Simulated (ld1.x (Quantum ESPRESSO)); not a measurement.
# Fm (Z = 100): TM pseudisation with PBE, fully relativistic reference atom.

| Item | Value |
| --- | --- |
| Element | Fm |
| Generator | ld1.x (Quantum ESPRESSO) 7.5 |
| Type | norm-conserving Troullier–Martins (Kleinman–Bylander form) |
| Functional | PBE |
| Relativity | fully relativistic |
| Frozen core | [Xe] 4f14 5d10 5f11 |
| Valence charge | 11 |
| Reference configuration | 6s2 6p6 6d2 7s1 7p0 |
| Partial waves | 6s (bound): rc 1.25 bohr; 6p (bound): rc 2.35 bohr; 6d (bound): rc 3.10 bohr |
| Local potential | all-electron potential smoothed inside 1.85 bohr (lloc = -2) |
| Core correction | Bessel-smoothed model core inside 0.95 bohr |

Open shells are filled in proportion to 2j + 1 (rel_dist='average').

Occupied shells without a wave of their own: 7s. They enter only through the test configuration that unscreens the potential, and ld1.x also counts them in the model core charge.

All-electron outer shells of the reference configuration (PBE, scalar-relativistic, ld1.x):

```json
{"shell": "5d", "level (eV)": "-141.71", "outermost node (bohr)": "0.37", "outermost maximum (bohr)": "0.68"}
{"shell": "6s", "level (eV)": "-63.77", "outermost node (bohr)": "0.66", "outermost maximum (bohr)": "1.13"}
{"shell": "6p", "level (eV)": "-27.71", "outermost node (bohr)": "0.76", "outermost maximum (bohr)": "1.38"}
{"shell": "5f", "level (eV)": "-9.21", "outermost node (bohr)": "0.37", "outermost maximum (bohr)": "0.81"}
{"shell": "7s", "level (eV)": "-4.75", "outermost node (bohr)": "1.48", "outermost maximum (bohr)": "3.06"}
{"shell": "6d", "level (eV)": "-1.41", "outermost node (bohr)": "0.90", "outermost maximum (bohr)": "2.19"}
{"shell": "7p", "level (eV)": "-1.13", "outermost node (bohr)": "1.95", "outermost maximum (bohr)": "4.81"}
```

Question: Does the generator finish with these settings?

Answer: No. ld1.x (Quantum ESPRESSO) 7.5 stopped with "run_pseudo: Errors in PS-KS equation": the pseudo-atom solver did not find the valence states with the expected number of nodes, which is the usual sign of a ghost state. Before that it printed "Warning: n=2, l=0 expected 1 nodes, found 2".

The calculation behind this lasted 1.6 s of wall time on one thread (processor not recorded).
